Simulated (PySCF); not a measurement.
**Correlation energy of Rn⁺ (radon, charge +1)**

[Xe] 4f14 5d10 6s2 6p5, 2P determinant. Computed with PySCF 2.14 in def2-TZVP with the def2 core potential (60 electrons) (6s5p3d2f, 50 functions), with a scalar-relativistic core potential. Frozen: 5s2 5p6 5d10; 7 electrons correlated.

MP2 pair energies summed by pair of shells (mhartree):

```json
{"pair": "6p-6p", "energy": "-63.98", "share (%)": "63.0"}
{"pair": "6s-6p", "energy": "-32.19", "share (%)": "31.7"}
{"pair": "6s-6s", "energy": "-5.36", "share (%)": "5.3"}
```

Total MP2 correlation energy: -101.53 mhartree.

Same-spin part -23.14 and opposite-spin part -78.40 mhartree; SCS-MP2 scales them by 1/3 and 6/5 to -101.79 mhartree.

```csv
level,correlation energy (mhartree)
CCSD,-117.64
(T),-2.93
CCSD(T),-120.57
```

Diagnostics: T1 = 0.0052, D1 = 0.0146, largest double amplitude 0.040.

Is a single reference adequate?

Yes, within this model without spin-orbit coupling: T1 lies below 0.03 and no double amplitude reaches 0.07.

Run times: of two timed runs behind this, the shorter needed 0.02 s of wall time and the longer 0.64 s, on one thread of AMD EPYC 9R45. The hosts were shared, so the times are rough. Work shared with other runs, such as the integrals, isn't counted.
